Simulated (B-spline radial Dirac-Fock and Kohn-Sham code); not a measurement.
These are calculated numbers from a radial atomic solver; the model is Dirac-Fock ΔSCF + Breit + QED. The model has no electron correlation.

Q: Identify the element and charge state from the binding energies below (tabulated ground configuration; the least bound level is included).

| level | binding energy (eV) |
| --- | --- |
| K | 37636.9 |
| L1 | 6190.6 |
| L3 | 5443.6 |
| M2 | 1331.9 |
| M3 | 1257.3 |
| N1 | 444.5 |
| N4,5 | 270.0 |

A: Ba¹¹⁺: Z = 56 with 45 electrons, [Kr] 4d9. The hydrogen-like estimate √(E/Ry) = 52.6 for the K level lies 3.4 below Z (screening lowers it, relativity raises it); the outermost level, at 270.0 eV, fixes the charge.

Q: An atom or ion in its tabulated ground configuration has these computed binding energies (the last is its least bound level). Which is it?

| level | binding energy (eV) |
| --- | --- |
| K | 95801.8 |
| M4 | 2984.9 |
| M5 | 2863.8 |
| N4 | 612.4 |
| N5 | 584.9 |
| O2 | 226.6 |
| P1 | 85.08 |

A: At⁶⁺: Z = 85 with 79 electrons, [Xe] 4f14 5d10 6s1. The hydrogen-like estimate √(E/Ry) = 83.9 for the K level lies 1.1 below Z (screening lowers it, relativity raises it); the outermost level, at 85.08 eV, fixes the charge.

Q: Identify the element and charge state from the binding energies below (tabulated ground configuration; the least bound level is included).

| level | binding energy (eV) |
| --- | --- |
| 1s | 132663.8 |
| 3p1/2 | 7218.0 |
| 3p3/2 | 6050.2 |
| 3d3/2 | 5426.4 |
| 3d5/2 | 5199.2 |
| 4d3/2 | 1977.8 |
| 5p | 1170.8 |

A: Bk³⁴⁺: Z = 97 with 63 electrons, [Kr] 4d10 4f14 5s2 5p1. The hydrogen-like estimate √(E/Ry) = 98.7 for the K level lies 1.7 above Z (screening lowers it, relativity raises it); the outermost level, at 1170.8 eV, fixes the charge.

Q: Identify the element and charge state from the binding energies below (tabulated ground configuration; the least bound level is included).

```csv
level,binding energy (eV)
1s,107435.6
2s,22685.7
2p1/2,21946.0
3s,8078.9
3p1/2,7752.8
3d3/2,6523.3
4s,3959.3
```

A: Ra⁵⁸⁺: Z = 88 with 30 electrons, [Ar] 3d10 4s2. The hydrogen-like estimate √(E/Ry) = 88.9 for the K level lies 0.9 above Z (screening lowers it, relativity raises it); the outermost level, at 3959.3 eV, fixes the charge.

Q: An atom or ion in its tabulated ground configuration has these computed binding energies (the last is its least bound level). Which is it?

```
level  binding energy (eV)
   1s             131825.2
3p1/2               6424.9
4p1/2               1842.3
   5s                670.1
5p3/2                510.3
5d3/2                389.7
   6p                236.4
```

A: Bk¹⁴⁺: Z = 97 with 83 electrons, [Xe] 4f14 5d10 5f2 6s2 6p1. The hydrogen-like estimate √(E/Ry) = 98.4 for the K level lies 1.4 above Z (screening lowers it, relativity raises it); the outermost level, at 236.4 eV, fixes the charge.
